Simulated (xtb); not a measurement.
C₃F₅ (SMILES F[C](F)C(F)=C(F)F), doublet, at a GFN2-xTB geometry. Base run: GFN2-xTB (xtb).

Geometry (Å):
```xyz
8

F      2.3111    -0.6063     0.4480
C      1.2166    -0.1927    -0.1574
F      1.4352     0.1664    -1.4091
C     -0.0223    -0.1400     0.4491
F     -0.0859    -0.5391     1.7291
C     -1.2023     0.2821    -0.1296
F     -1.2967     0.7026    -1.3777
F     -2.3583     0.3102     0.5017
```
Charge 0, spin multiplicity 2.
All else is at xtb's defaults.
Base energy -29.98172 Eh.

Variants of this job, named by their change:

| change | ΔE vs base (kJ/mol) | dipole (D) | G_solv (kcal/mol) | SCF cycles |
|---|---|---|---|---|
| base | 0.00 | 0.24 | - | 9 |
| etemp = 1000 | 0.00 | 0.24 | - | 9 |
| etemp = 5000 | -4.70 | 0.18 | - | 9 |
| file = coord | 0.00 | 0.24 | - | 9 |
| gbsa = water | 11.31 | 0.27 | 2.62 | 9 |
| etemp = 10000 | -60.5 | 0.04 | - | 9 |
| alpb = dmf | -7.75 | 0.26 | -1.86 | 9 |
| alpb = toluene | -7.50 | 0.25 | -1.81 | 9 |
| gbsa = toluene | -5.34 | 0.26 | -1.32 | 9 |

ALPB and GBSA are two models with their own fitted parameters for each solvent, which aren't always the measured dielectric constant.
